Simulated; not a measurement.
Computed order of ionisation of livermorium. At each step one electron was removed from each of the four highest sub-shells of the ion before, moves of one valence electron (up to charge 6) and the configuration listed by NIST were tried, and the lowest configuration was kept. Level of theory: Dirac Kohn-Sham, BLYP, spin-unpolarised, spherical densities, finite nucleus; Fermi nuclear charge, rms radius of each element as measured or else 0.836 A^(1/3) + 0.57 fm (a radial shooting solver on a logarithmic mesh with Libxc functionals). Sub-shells are occupied by j as written (lower j first in brackets).

species             lowest configuration found  margin to the next tried (eV)  IE (eV)
Lv       [Rn] 5f14 6d10 7s2 7p(1/2: 2, 3/2: 2)                              -    6.569
Lv+      [Rn] 5f14 6d10 7s2 7p(1/2: 2, 3/2: 1)                          7.014   13.321
Lv2+     [Rn] 5f14 6d10 7s2 7p(1/2: 2, 3/2: 0)                          7.815   29.482
Lv3+     [Rn] 5f14 6d10 7s2 7p(1/2: 1, 3/2: 0)                         11.421   39.592
Lv4+                        [Rn] 5f14 6d10 7s2                         11.923   62.599
Lv5+                        [Rn] 5f14 6d10 7s1                          5.563   74.653
Lv6+                            [Rn] 5f14 6d10                          6.711   94.976
Lv7+              [Rn] 5f14 6d(3/2: 4, 5/2: 5)                          6.415   110.89
Lv8+              [Rn] 5f14 6d(3/2: 4, 5/2: 4)                          6.712   127.30
Lv9+              [Rn] 5f14 6d(3/2: 4, 5/2: 3)                          7.015   144.15
Lv10+             [Rn] 5f14 6d(3/2: 4, 5/2: 2)                          7.323   161.44
Lv11+             [Rn] 5f14 6d(3/2: 4, 5/2: 1)                          7.636   179.12
Lv12+             [Rn] 5f14 6d(3/2: 4, 5/2: 0)                          7.953   205.46
Lv13+             [Rn] 5f14 6d(3/2: 3, 5/2: 0)                         59.794   224.55

Spin polarisation and multiplet splitting are left out, so open shells lie too high by an amount that depends on their filling.

Cost: 15 timed runs behind this needed 0.17 to 3.3 s of wall time each (median 0.18 s), on one thread (processor not recorded).
